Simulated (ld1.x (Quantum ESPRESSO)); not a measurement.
## Scattering properties, TM semilocal potential for Pu (Z = 94)

- Element: plutonium
- Generator: ld1.x (Quantum ESPRESSO) 7.5
- Type: norm-conserving Troullier–Martins (semilocal form)
- Functional: LDA (PZ)
- Relativity: scalar-relativistic
- Frozen core: [Xe] 4f14 5d10
- Valence charge: 16
- Reference configuration: 5f5 6s2 6p6 6d0 7s0 7p0 (charge +3)
- Partial waves: 6s (bound): rc 1.85 bohr; 6d (bound, empty): rc 2.30 bohr; 5f (bound): rc 1.65 bohr; 6p (bound): rc 2.10 bohr
- Local potential: the p channel
- Core correction: Bessel-smoothed model core inside 1.05 bohr

The phase is arctan(r·u′/u) with u = r·R(r), unwrapped; energies in Ry, scanned from -8 to 5 Ry. A pole is an energy at which the radial function vanishes at the test radius. The pseudo phase is shifted by a multiple of π to meet the all-electron one at the reference energy, and phase errors are pseudo minus all-electron; the curves can meet again beyond the range given. Levels narrower than the energy grid can be missing from the lists of poles.

**Question.** For each channel, where are the poles, and over which energies does the pseudopotential scatter like the atom?

**Answer.**

| channel | radius (bohr) | reference energy (Ry) | poles, all-electron | poles, pseudo | unbroken range about the reference energy with phases within 0.05 rad | phase error 1 Ry above the reference energy (rad) |
| --- | --- | --- | --- | --- | --- | --- |
| s | 2.49 | -5.56 | -5.33, 3.59 | -5.33, 2.01 | below -2.2 | -0.002 |
| p | 2.49 | -3.53 | -2.83 | -2.84, 4.74 | below -0.3 | -0.003 |
| d | 2.49 | -1.69 | 0.28 | 0.23 | below 2.6 | -0.003 |
| f | 2.49 | -2.10 | -1.88, 4.43 | -1.88, 4.75 | below 0.4 | +0.003 |

Phases in the f channel:

```json
{"E (Ry)": "-8.00", "all-electron": "1.417", "pseudo": "1.417"}
{"E (Ry)": "-7.76", "all-electron": "1.414", "pseudo": "1.414"}
{"E (Ry)": "-7.52", "all-electron": "1.411", "pseudo": "1.411"}
{"E (Ry)": "-7.28", "all-electron": "1.408", "pseudo": "1.408"}
{"E (Ry)": "-7.04", "all-electron": "1.404", "pseudo": "1.404"}
{"E (Ry)": "-6.80", "all-electron": "1.401", "pseudo": "1.401"}
{"E (Ry)": "-6.56", "all-electron": "1.397", "pseudo": "1.397"}
{"E (Ry)": "-6.32", "all-electron": "1.393", "pseudo": "1.393"}
{"E (Ry)": "-6.08", "all-electron": "1.388", "pseudo": "1.388"}
{"E (Ry)": "-5.84", "all-electron": "1.383", "pseudo": "1.383"}
{"E (Ry)": "-5.60", "all-electron": "1.378", "pseudo": "1.378"}
{"E (Ry)": "-5.36", "all-electron": "1.372", "pseudo": "1.372"}
{"E (Ry)": "-5.12", "all-electron": "1.366", "pseudo": "1.366"}
{"E (Ry)": "-4.88", "all-electron": "1.359", "pseudo": "1.359"}
{"E (Ry)": "-4.64", "all-electron": "1.350", "pseudo": "1.351"}
{"E (Ry)": "-4.40", "all-electron": "1.341", "pseudo": "1.341"}
{"E (Ry)": "-4.16", "all-electron": "1.330", "pseudo": "1.331"}
{"E (Ry)": "-3.92", "all-electron": "1.317", "pseudo": "1.318"}
{"E (Ry)": "-3.68", "all-electron": "1.302", "pseudo": "1.302"}
{"E (Ry)": "-3.44", "all-electron": "1.282", "pseudo": "1.282"}
{"E (Ry)": "-3.20", "all-electron": "1.254", "pseudo": "1.255"}
{"E (Ry)": "-2.96", "all-electron": "1.213", "pseudo": "1.214"}
{"E (Ry)": "-2.72", "all-electron": "1.139", "pseudo": "1.140"}
{"E (Ry)": "-2.48", "all-electron": "0.951", "pseudo": "0.952"}
{"E (Ry)": "-2.24", "all-electron": "-0.166", "pseudo": "-0.165"}
{"E (Ry)": "-2.00", "all-electron": "-1.437", "pseudo": "-1.437"}
{"E (Ry)": "-1.76", "all-electron": "-1.649", "pseudo": "-1.648"}
{"E (Ry)": "-1.52", "all-electron": "-1.736", "pseudo": "-1.734"}
{"E (Ry)": "-1.28", "all-electron": "-1.792", "pseudo": "-1.790"}
{"E (Ry)": "-1.04", "all-electron": "-1.839", "pseudo": "-1.837"}
{"E (Ry)": "-0.80", "all-electron": "-1.886", "pseudo": "-1.882"}
{"E (Ry)": "-0.56", "all-electron": "-1.938", "pseudo": "-1.932"}
{"E (Ry)": "-0.32", "all-electron": "-2.002", "pseudo": "-1.992"}
{"E (Ry)": "-0.08", "all-electron": "-2.084", "pseudo": "-2.068"}
{"E (Ry)": "0.16", "all-electron": "-2.198", "pseudo": "-2.174"}
{"E (Ry)": "0.40", "all-electron": "-2.370", "pseudo": "-2.327"}
{"E (Ry)": "0.64", "all-electron": "-2.639", "pseudo": "-2.563"}
{"E (Ry)": "0.88", "all-electron": "-3.042", "pseudo": "-2.921"}
{"E (Ry)": "1.12", "all-electron": "-3.509", "pseudo": "-3.372"}
{"E (Ry)": "1.36", "all-electron": "-3.884", "pseudo": "-3.773"}
{"E (Ry)": "1.60", "all-electron": "-4.127", "pseudo": "-4.049"}
{"E (Ry)": "1.84", "all-electron": "-4.282", "pseudo": "-4.225"}
{"E (Ry)": "2.08", "all-electron": "-4.386", "pseudo": "-4.343"}
{"E (Ry)": "2.32", "all-electron": "-4.459", "pseudo": "-4.424"}
{"E (Ry)": "2.56", "all-electron": "-4.514", "pseudo": "-4.484"}
{"E (Ry)": "2.80", "all-electron": "-4.556", "pseudo": "-4.531"}
{"E (Ry)": "3.04", "all-electron": "-4.590", "pseudo": "-4.567"}
{"E (Ry)": "3.28", "all-electron": "-4.619", "pseudo": "-4.598"}
{"E (Ry)": "3.52", "all-electron": "-4.643", "pseudo": "-4.623"}
{"E (Ry)": "3.76", "all-electron": "-4.664", "pseudo": "-4.644"}
{"E (Ry)": "4.00", "all-electron": "-4.683", "pseudo": "-4.664"}
{"E (Ry)": "4.24", "all-electron": "-4.700", "pseudo": "-4.681"}
{"E (Ry)": "4.48", "all-electron": "-4.715", "pseudo": "-4.696"}
{"E (Ry)": "4.72", "all-electron": "-4.731", "pseudo": "-4.711"}
{"E (Ry)": "4.96", "all-electron": "-4.745", "pseudo": "-4.724"}
```

Time and hardware: the calculation behind this took 5.5 s (wall time) on one thread (processor not recorded).
